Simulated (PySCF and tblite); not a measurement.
Values are calculated unless marked as measured or tabulated.
System: methylhydroquinone, C7H8O2, numbered as in [CH3:1][c:2]1[cH:3][c:4]([OH:5])[cH:6][cH:7][c:8]1[OH:9].

For the rotation about the C4–O5 bond (torsion C3–C4–O5–H from -180° to 0°, rising): electronic barrier 3.38 kcal/mol, zero-point change -0.68 kcal/mol, thermal and entropy terms at 400 K a further 0.20 kcal/mol (symmetry numbers apart). The minimum is Cs, the saddle C1. Geometries: GFN2-xTB; energies: revPBE/pcSseg-1 + D3(BJ), IEF-PCM benzene; zero-point and thermal terms from GFN2-xTB harmonic modes (soft modes blended into free rotors). Rates follow Eyring's equation with the number of equivalent paths and no tunnelling. Programs: tblite and PySCF.

(1) How many equivalent paths lead out of the minimum?

(2) Work out the rate at 400 K.

## Answers

(1) 2: the symmetry number of the minimum is 1, that of the saddle displaced along its mode 1, and the displaced saddle is chiral while the minimum is not, which doubles the count.

(2) ΔG‡ = 2.90 kcal/mol; k_B T/h = 8.3×10¹² s⁻¹; exp(−ΔG‡/RT) = 0.026; times 2 gives k = 4.4×10¹¹ s⁻¹. Wigner's tunnelling factor for the 396i cm⁻¹ mode would be 1.08.

Time and hardware: the run behind this (17 atoms in its input) took 2.1 min on one thread of Arm Neoverse N1, with a peak memory of 0.77 GiB. The host was shared with other jobs.
